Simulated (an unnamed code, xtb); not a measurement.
Final energies of C2H8Cl2Si2 (drawn as CC[Si]([SiH3])(Cl)Cl), multiplicity 1 in kcal/mol relative to the start "bond C1-H9 stretched by 1.4 A", each level at its own relaxed geometry (xtb for GFN2-xTB, else the unnamed code in def2-TZVP; the unnamed code runs restricted). A star marks a level that ends at another structure (bonds, symmetry or shape) than PBE0. A few starts can't show that the lowest structure is among them.

The structure taken as zero, at PBE0/def2-TZVP:

```xyz
14

C     -1.6675    -0.8260    -0.5606
C     -1.1718    -0.1421     0.7101
Si     0.3073     0.9658     0.4616
Si     2.2436    -0.0564    -0.3700
Cl     0.7795     1.8236     2.2774
Cl    -0.2115     2.4800    -0.8426
H     -0.8977    -1.4616    -1.0060
H     -1.9669    -0.0950    -1.3146
H     -2.5322    -1.4596    -0.3512
H     -0.8905    -0.8802     1.4699
H     -1.9601     0.4731     1.1575
H      1.9813    -0.6322    -1.7162
H      3.3239     0.9580    -0.4658
H      2.6626    -1.1473     0.5507
```
Charge 0, spin multiplicity 1.

Some of these ends are very flat (a mode under 20 cm⁻¹), so their symmetry is not resolved and earns no star.

```tsv
start	ends at PBE0 as	GFN2-xTB	PBE	PBE0
positions of C1 and Si3 exchanged	[SiH3]CC([SiH3])(Cl)Cl (C1)	47.4	82.7	85.2
bond C1-H9 stretched by 1.4 A	same bonds (C1)	0.0	0.0	0.0
positions of Si3 and Cl5 exchanged	lost C–Si; formed C–Cl (bonds: 2 Cl–Si, 1 C–C, 1 C–Cl, 5 C–H, 3 H–Si, 1 Si–Si) (C1)	50.6*	121.8*	73.0
```

* positions of Si3 and Cl5 exchanged, GFN2-xTB: complex of C2H5Cl + ClH3Si2 (closest contact Cl···H 2.7 Å), CCCl.[SiH3][Si]Cl (C1).
* positions of Si3 and Cl5 exchanged, PBE: complex of C2H5 + ClH3Si + ClSi (closest contact C···Cl 2.3 Å) (C1).
